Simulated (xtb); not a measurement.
xtb input (GFN2-xTB):

```bash
xtb mol.xyz --gfn 2 --ohess tight --chrg -1 --uhf 0
```
mol.xyz:
```
6

S     -0.22150200     1.85901466    -0.10469056
B     -0.05825595     0.18074086     0.01248150
S      1.73022282    -0.64043868    -0.11648688
S     -1.44708087    -1.04939421     0.24290372
H      1.41991990    -1.90141844    -0.01380810
H     -0.84209687    -2.19473224     0.27395550
```

Output:

```
           -------------------------------------------------
          |                Calculation Setup                |
           -------------------------------------------------

           -------------------------------------------------
          |                 G F N 2 - x T B                 |
           -------------------------------------------------

        Reference                      10.1021/acs.jctc.8b01176
      * Hamiltonian:
        H0-scaling (s, p, d)           1.850000    2.230000    2.230000
        zeta-weighting                 0.500000
      * Dispersion:
        s8                             2.700000
        a1                             0.520000
        a2                             5.000000
        s9                             5.000000
      * Repulsion:
        kExp                           1.500000    1.000000
        rExp                           1.000000
      * Coulomb:
        alpha                          2.000000
        third order                    shell-resolved
        anisotropic                    true
        a3                             3.000000
        a5                             4.000000
        cn-shift                       1.200000
        cn-exp                         4.000000
        max-rad                        5.000000

          ...................................................
          :                      SETUP                      :
          :.................................................:
          :  # basis functions                  36          :
          :  # atomic orbitals                  33          :
          :  # shells                           13          :
          :  # electrons                        24          :
          :  max. iterations                   250          :
          :  Hamiltonian                  GFN2-xTB          :
          :  restarted?                      false          :
          :  GBSA solvation                  false          :
          :  PC potential                    false          :
          :  electronic temp.          300.0000000     K    :
          :  accuracy                    1.0000000          :
          :  -> integral cutoff          0.2500000E+02      :
          :  -> integral neglect         0.1000000E-07      :
          :  -> SCF convergence          0.1000000E-05 Eh   :
          :  -> wf. convergence          0.1000000E-03 e    :
          :  Broyden damping             0.4000000          :
          :  net charge                         -1          :
          :  unpaired electrons                  0          :
          ...................................................

 iter      E             dE          RMSdq      gap      omega  full diag
   1    -11.7843685 -0.117844E+02  0.110E+01    5.48       0.0  T
   2    -11.7421306  0.422379E-01  0.128E+01    1.71       1.0  T
   3    -12.3188931 -0.576763E+00  0.449E+00    3.73       1.0  T
   4    -12.3399046 -0.210115E-01  0.158E+00    3.06       1.0  T
   5    -12.3451351 -0.523046E-02  0.454E-01    3.33       1.0  T
   6    -12.3452174 -0.823043E-04  0.156E-01    3.34       1.0  T
[...]

      molecular mass/u    :      109.0212718
   center of mass at/Å    :        0.0082161       0.0304377       0.0105414
  moments of inertia/u·Å² :        0.1641247E+03   0.1677531E+03   0.3318773E+03
rotational constants/cm⁻¹ :        0.1027123E+00   0.1004907E+00   0.5079477E-01

 * 3 selected distances

     #   Z          #   Z                                           value/Å
     1  16 S        2   5 B                                       1.6938925 (max)
     3  16 S        5   1 H                                       1.3325618 (min)
     4  16 S        6   1 H                                       1.3326093

 * 2 distinct bonds (by element types)

   Z      Z             #   av. dist./Å        max./Å        min./Å
   1 H   16 S           2     1.3325855     1.3326093     1.3325618
   5 B   16 S           1     1.6938925     1.6938925     1.6938925

           -------------------------------------------------
          |               Frequency Printout                |
           -------------------------------------------------
 projected vibrational frequencies (cm⁻¹)
eigval :       -0.00    -0.00     0.00     0.00     0.00     0.00
eigval :       52.82   179.34   192.03   231.88   352.82   376.65
eigval :      573.65   729.29   729.73  1019.45  2385.51  2393.80
 reduced masses (amu)
   1: 29.75   2: 30.00   3: 30.77   4: 29.60   5: 30.38   6: 30.67   7:  1.44   8:  3.50
   9: 30.78  10: 28.53  11: 12.71  12: 30.99  13: 11.05  14:  4.74  15:  4.18  16: 14.06
  17:  1.97  18:  1.94
 IR intensities (km·mol⁻¹)
   1:  3.42   2:  9.53   3: 12.40   4:  1.85   5:  9.22   6:  1.27   7:  0.00   8: 53.42
Molecule has the following symmetry elements: (C2) 2*(sigma)
It seems to be the C2v point group
   9:  2.06  10:  3.19  11: 52.18  12:  9.47  13:112.52  14: 74.76  15: 27.27  16:220.24
  17: 66.06  18:288.73
 Raman intensities (Ä⁴*amu⁻¹)
   1:  0.00   2:  0.00   3:  0.00   4:  0.00   5:  0.00   6:  0.00   7:  0.00   8:  0.00
   9:  0.00  10:  0.00  11:  0.00  12:  0.00  13:  0.00  14:  0.00  15:  0.00  16:  0.00
  17:  0.00  18:  0.00
 output can be read by thermo (or use thermo option).
 writing <g98.out> molden fake output.
 recommended (thermochemical) frequency scaling factor: 1.0
           -------------------------------------------------
          |             Thermodynamic Functions             |
           -------------------------------------------------

c2v symmetry found (for desy threshold:  0.10E+00) used in thermo

          ...................................................
          :                      SETUP                      :
          :.................................................:
          :  # frequencies                          12      :
          :  # imaginary freq.                       0      :
          :  linear?                             false      :
          :  only rotor calc.                    false      :
          :  symmetry                              c2v      :
          :  rotational number                       2      :
          :  scaling factor                  1.0000000      :
          :  rotor cutoff                   50.0000000 cm⁻¹ :
          :  imag. cutoff                  -20.0000000 cm⁻¹ :
          :.................................................:

    mode    ω/cm⁻¹     T·S(HO)/kcal·mol⁻¹    T·S(FR)/kcal·mol⁻¹   T·S(vib)
   ------------------------------------------------------------------------
       1     52.82    -1.40392 ( 55.47%)    -1.03985 ( 44.53%)    -1.24181
       2    179.34    -0.69627 ( 99.40%)    -0.67805 (  0.60%)    -0.69616
       3    192.03    -0.65837 ( 99.54%)    -0.65781 (  0.46%)    -0.65837
       4    231.88    -0.55585 ( 99.78%)    -0.60196 (  0.22%)    -0.55595
   ------------------------------------------------------------------------

   temp. (K)  partition function   enthalpy   heat capacity  entropy
                                   cal/mol     cal/K/mol   cal/K/mol   J/K/mol
 298.15  VIB   31.4                 2266.404     13.125     13.910
         ROT  0.115E+06              888.752      2.981     26.146
         INT  0.363E+07             3155.157     16.106     40.056
         TR   0.110E+28             1481.254      4.968     39.957
         TOT                        4636.4105    21.0745    80.0130   334.7743

       T/K    H(0)-H(T)+PV         H(T)/Eh          T*S/Eh         G(T)/Eh
   ------------------------------------------------------------------------
    298.15    0.738859E-02    0.283864E-01    0.380167E-01   -0.963035E-02
   ------------------------------------------------------------------------

         :::::::::::::::::::::::::::::::::::::::::::::::::::::
         ::                  THERMODYNAMIC                  ::
         :::::::::::::::::::::::::::::::::::::::::::::::::::::
         :: total free energy         -12.303106230793 Eh   ::
         ::.................................................::
         :: total energy              -12.293475880662 Eh   ::
         :: zero point energy           0.020997807374 Eh   ::
         :: G(RRHO) w/o ZPVE           -0.030628157505 Eh   ::
         :: G(RRHO) contrib.           -0.009630350131 Eh   ::
         :::::::::::::::::::::::::::::::::::::::::::::::::::::

optimized geometry written to: xtbopt.xyz

           -------------------------------------------------
          | TOTAL ENERGY              -12.293475880662 Eh   |
          | TOTAL ENTHALPY            -12.265089482777 Eh   |
          | TOTAL FREE ENERGY         -12.303106230793 Eh   |
          | GRADIENT NORM               0.000205983469 Eh/α |
          | HOMO-LUMO GAP               3.236392974034 eV   |
           -------------------------------------------------

------------------------------------------------------------------------
Note: The following floating-point exceptions are signalling: IEEE_DENORMAL
normal termination of xtb
------------------------------------------------------------------------
 total:
 SCF:
 ANC optimizer:
 analytical hessian:
```

It need not be the lowest isomer of its formula. Whether it binds its extra electron was not tested at this geometry.
